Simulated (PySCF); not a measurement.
PySCF job for In(F)2(Cl)(HOMe) (CH4ClF2InO), SMILES OC.[Cl][In]([F])[F] (of its parts, which are bonded in the computed structure), neutral, multiplicity 1, TDDFT-M06-2X/def2-SVPD. Geometry: PBE0-D3(BJ)/def2-SVP. The structure was generated by enumeration; whether it is a known compound was not checked. The def2 effective core potentials stand for the cores of In; spin–orbit coupling is left out.

```python
import numpy as np
from pyscf import gto, scf, dft, tdscf

mol = gto.M(
    atom='''
    In    0.13559885    0.03177086    0.32807269
    F    -0.24307657    1.95065011    0.37274971
    F     2.00357135   -0.39576924   -0.15533468
    Cl   -1.21331249   -1.50732392    1.41357966
    C    -0.34274681    1.09163382   -2.67570036
    O     0.07117513   -0.05171855   -1.92672883
    H     0.03288451    2.02138478   -2.22418708
    H    -1.43934055    1.10740898   -2.65988533
    H    -0.00345651    0.99586618   -3.71685592
    H     1.03450779   -0.18690800   -1.99418996
    ''',
    basis='def2-SVPD',
    ecp={'In': 'def2-svp'},
    charge=0,
    spin=0,
    max_memory=1600,
    verbose=4,
)
mf = dft.RKS(mol, xc='m06-2x').density_fit(auxbasis='def2-universal-jkfit')
mf.grids.level = 4
mf.conv_tol = 1e-9
mf.max_cycle = 100
mf.kernel()
mf.grids = dft.Grids(mol).set(level=2).build(with_non0tab=True)  # coarser grid for the response kernel
td = tdscf.TDDFT(mf)
td.singlet = True
td.nstates = 10
td.conv_tol = 1e-4
td.positive_eig_threshold = 1e-6
td.kernel(x0=td.get_init_guess(mf, 15))
td.analyze()
tt = tdscf.TDA(mf)
tt.singlet = False
tt.nstates = 4
tt.conv_tol = 1e-4
tt.positive_eig_threshold = 1e-6
tt.kernel(x0=tt.get_init_guess(mf, 9))
tt.analyze(verbose=3)
```

Log of the run:

```
PySCF version 2.14.0

[INPUT] verbose = 4
[INPUT] num. atoms = 10
[INPUT] num. electrons = 74
[INPUT] charge = 0
[INPUT] spin (= nelec alpha-beta = 2S) = 0
[INPUT] symmetry False subgroup None
[INPUT] Mole.unit = angstrom
[INPUT] Symbol           X                Y                Z      unit          X                Y                Z       unit  Magmom
[INPUT]  1 In     0.135598850000   0.031770860000   0.328072690000 AA    0.256244689306   0.060038224142   0.619967533049 Bohr   0.0
[INPUT]  2 F     -0.243076570000   1.950650110000   0.372749710000 AA   -0.459348144599   3.686194472753   0.704394864911 Bohr   0.0
[INPUT]  3 F      2.003571350000  -0.395769240000  -0.155334680000 AA    3.786201122525  -0.747895472127  -0.293540002847 Bohr   0.0
[INPUT]  4 Cl    -1.213312490000  -1.507323920000   1.413579660000 AA   -2.292828309614  -2.848429389806   2.671278412656 Bohr   0.0
[INPUT]  5 C     -0.342746810000   1.091633820000  -2.675700360000 AA   -0.647697600968   2.062888948113  -5.056340871800 Bohr   0.0
[INPUT]  6 O      0.071175130000  -0.051718550000  -1.926728830000 AA    0.134501502580  -0.097733895060  -3.640989805004 Bohr   0.0
[INPUT]  7 H      0.032884510000   2.021384780000  -2.224187080000 AA    0.062142717641   3.819863626564  -4.203104430996 Bohr   0.0
[INPUT]  8 H     -1.439340550000   1.107408980000  -2.659885330000 AA   -2.719959439481   2.092699680084  -5.026454796448 Bohr   0.0
[INPUT]  9 H     -0.003456510000   0.995866180000  -3.716855920000 AA   -0.006531857247   1.881914336917  -7.023839733268 Bohr   0.0
[INPUT] 10 H      1.034507790000  -0.186908000000  -1.994189960000 AA    1.954936396829  -0.353204930490  -3.768472864757 Bohr   0.0

nuclear repulsion = 445.113332714725
number of shells = 74
number of NR pGTOs = 281
number of NR cGTOs = 180
basis = def2-SVPD
ecp = {'In': 'def2-svp'}


******** <class 'pyscf.df.df_jk.DFRKS'> ********
method = DFRKS
initial guess = minao
damping factor = 0
level_shift factor = 0
DIIS = <class 'pyscf.scf.diis.CDIIS'>
diis_start_cycle = 1
diis_space = 8
diis_damp = 0
SCF conv_tol = 1e-09
SCF conv_tol_grad = None
SCF max_cycles = 100
direct_scf = False
XC library pyscf.dft.libxc version 7.1.2
    S. Lehtola, C. Steigemann, M. J. T. Oliveira, and M. A. L. Marques,  SoftwareX 7, 1–5 (2018)
XC functionals = m06-2x
    Y. Zhao and D. G. Truhlar,  Theor. Chem. Acc. 120, 215 (2008)
    Y. Zhao and D. G. Truhlar,  Theor. Chem. Acc. 120, 215 (2008)
radial grids:
    Treutler-Ahlrichs [JCP 102, 346 (1995); DOI:10.1063/1.469408] (M4) radial grids

becke partition: Becke, JCP 88, 2547 (1988); DOI:10.1063/1.454033
pruning grids: <function nwchem_prune>
grids dens level: 4
symmetrized grids: False
atomic radii adjust function: <function treutler_atomic_radii_adjust>
small_rho_cutoff = 0
Set gradient conv threshold to 3.16228e-05
Initial guess from minao.
tot grids = 238192
******** <class 'pyscf.df.df.DF'> ********
auxbasis = def2-universal-jkfit
init E= -943.544292174083
  HOMO = -0.626047059020542  LUMO = -0.599475648663672  gap/eV = 0.72304
cycle= 1 E= -964.144781652116  delta_E= -20.6  |g|= 2.07  |ddm|= 14.3
  HOMO = -0.110779304882398  LUMO = -0.0914730414117672  gap/eV = 0.52535
cycle= 2 E= -964.451831312362  delta_E= -0.307  |g|= 2.08  |ddm|= 8.42
  HOMO = -0.354109278702208  LUMO = -0.0523935697014542  gap/eV = 8.21010
cycle= 3 E= -965.297260381801  delta_E= -0.845  |g|= 0.358  |ddm|= 2.46
  HOMO = -0.401507608531614  LUMO = -0.0668955934004387  gap/eV = 9.10526
cycle= 4 E= -965.315247094961  delta_E= -0.018  |g|= 0.231  |ddm|= 0.534
  HOMO = -0.402618983358744  LUMO = -0.0601885696432447  gap/eV = 9.31801
cycle= 5 E= -965.324617593768  delta_E= -0.00937  |g|= 0.0232  |ddm|= 0.206
  HOMO = -0.39459102459509  LUMO = -0.0565396321976116  gap/eV = 9.19885
cycle= 6 E= -965.324758079844  delta_E= -0.00014  |g|= 0.0107  |ddm|= 0.0461
  HOMO = -0.395505128189394  LUMO = -0.0561098847987022  gap/eV = 9.23541
cycle= 7 E= -965.324787845963  delta_E= -2.98e-05  |g|= 0.00356  |ddm|= 0.0158
  HOMO = -0.395534880236859  LUMO = -0.0562129707228625  gap/eV = 9.23342
cycle= 8 E= -965.324791121441  delta_E= -3.28e-06  |g|= 0.00152  |ddm|= 0.00618
  HOMO = -0.395332650251492  LUMO = -0.0562305557972009  gap/eV = 9.22744
cycle= 9 E= -965.324791741545  delta_E= -6.2e-07  |g|= 0.000275  |ddm|= 0.00226
  HOMO = -0.395386257165902  LUMO = -0.0562307198146323  gap/eV = 9.22889
cycle= 10 E= -965.324791771242  delta_E= -2.97e-08  |g|= 7.67e-05  |ddm|= 0.000609
  HOMO = -0.395370824966838  LUMO = -0.0562272631009317  gap/eV = 9.22857
cycle= 11 E= -965.324791773448  delta_E= -2.21e-09  |g|= 2.68e-05  |ddm|= 0.000182
  HOMO = -0.395373260504782  LUMO = -0.0562266534101784  gap/eV = 9.22865
cycle= 12 E= -965.32479177368  delta_E= -2.32e-10  |g|= 6.69e-06  |ddm|= 4.99e-05
  HOMO = -0.395372697379474  LUMO = -0.056227736852426  gap/eV = 9.22860
Extra cycle  E= -965.324791773692  delta_E= -1.14e-11  |g|= 5.23e-06  |ddm|= 1.88e-05
converged SCF energy = -965.324791773692
tot grids = 92904
Overwritten attributes  positive_eig_threshold  of <class 'pyscf.tdscf.rks.TDDFT'>


******** <class 'pyscf.tdscf.rks.TDDFT'> for <class 'pyscf.df.df_jk.DFRKS'> ********
nstates = 10 singlet
deg_eia_thresh = 1.000e-03
wfnsym = None
conv_tol = 0.0001
eigh lindep = 1e-12
eigh level_shift = 0
eigh max_cycle = 100


Excitation energies (eV)
[5.9104381  5.96527264 7.23885648 7.34058564 7.4118931  7.47672982
 7.90491167 8.05167676 8.07128104 8.52792445]

** Singlet excitation energies and oscillator strengths **
Excited State   1:      5.91044 eV    209.77 nm  f=0.0257
      37 -> 38       -0.68335
      37 -> 40        0.12713
Excited State   2:      5.96527 eV    207.84 nm  f=0.0222
      36 -> 38        0.68186
      36 -> 40       -0.13089
Excited State   3:      7.23886 eV    171.28 nm  f=0.1271
      29 -> 38        0.11113
      30 -> 38        0.23037
      33 -> 38        0.28205
      34 -> 38       -0.44837
      35 -> 38       -0.27287
Excited State   4:      7.34059 eV    168.90 nm  f=0.0605
      29 -> 38        0.18084
      31 -> 38       -0.13949
      32 -> 38        0.30136
      33 -> 38       -0.10933
      34 -> 38       -0.34326
      35 -> 38        0.41142
Excited State   5:      7.41189 eV    167.28 nm  f=0.0373
      28 -> 38        0.12099
      30 -> 38       -0.15018
      32 -> 38        0.41094
      33 -> 38        0.45612
      34 -> 38        0.16257
Excited State   6:      7.47673 eV    165.83 nm  f=0.0499
      31 -> 38        0.24831
      32 -> 38        0.37471
      33 -> 38       -0.34313
      35 -> 38       -0.33939
Excited State   7:      7.90491 eV    156.84 nm  f=0.0180
      30 -> 38       -0.27554
      31 -> 38       -0.50268
      35 -> 38       -0.24052
      35 -> 39        0.16122
      36 -> 39        0.14284
Excited State   8:      8.05168 eV    153.99 nm  f=0.0168
      29 -> 38        0.36405
      30 -> 38        0.31572
      31 -> 38       -0.21643
      34 -> 38        0.18352
      35 -> 38       -0.11853
      35 -> 39        0.15031
      36 -> 39       -0.22496
      36 -> 40       -0.15596
      37 -> 39        0.10587
Excited State   9:      8.07128 eV    153.61 nm  f=0.0012
      37 -> 39       -0.56843
      37 -> 40       -0.34800
Excited State  10:      8.52792 eV    145.39 nm  f=0.1675
      29 -> 38        0.13151
      30 -> 38        0.15012
      34 -> 38        0.20799
      35 -> 39        0.10274
      36 -> 39        0.47358
      36 -> 40        0.24211
      37 -> 41       -0.17452
      37 -> 44        0.14732

** Transition electric dipole moments (AU) **
state          X           Y           Z        Dip. S.      Osc.
  1         0.2759     -0.3086     -0.0797      0.1777      0.0257
  2         0.2049      0.0886      0.3193      0.1518      0.0222
  3        -0.6311     -0.4689      0.3137      0.7165      0.1271
  4        -0.1976     -0.3891      0.3821      0.3365      0.0605
  5        -0.0803      0.3434     -0.2845      0.2053      0.0373
  6        -0.1321     -0.3232     -0.3878      0.2723      0.0499
  7        -0.0489     -0.1842      0.2376      0.0928      0.0180
  8         0.2355      0.1547     -0.0773      0.0854      0.0168
  9         0.0072      0.0780     -0.0075      0.0062      0.0012
 10         0.4546      0.5724     -0.5173      0.8019      0.1675

WARN: ECP detected. Skipping calculation of transition velocity and magnetic dipole moments, which have not yet been implemented.

Overwritten attributes  positive_eig_threshold  of <class 'pyscf.tdscf.rks.TDA'>


******** <class 'pyscf.tdscf.rks.TDA'> for <class 'pyscf.df.df_jk.DFRKS'> ********
nstates = 4 triplet
deg_eia_thresh = 1.000e-03
wfnsym = None
conv_tol = 0.0001
eigh lindep = 1e-12
eigh level_shift = 0
eigh max_cycle = 100


Excitation energies (eV)
[5.5462005  5.61988828 6.33126055 6.92532865]

** Triplet excitation energies and oscillator strengths **
Excited State   1:      5.54620 eV    223.55 nm  f=0.0000
Excited State   2:      5.61989 eV    220.62 nm  f=0.0000
Excited State   3:      6.33126 eV    195.83 nm  f=0.0000
Excited State   4:      6.92533 eV    179.03 nm  f=0.0000
```

The run converged.
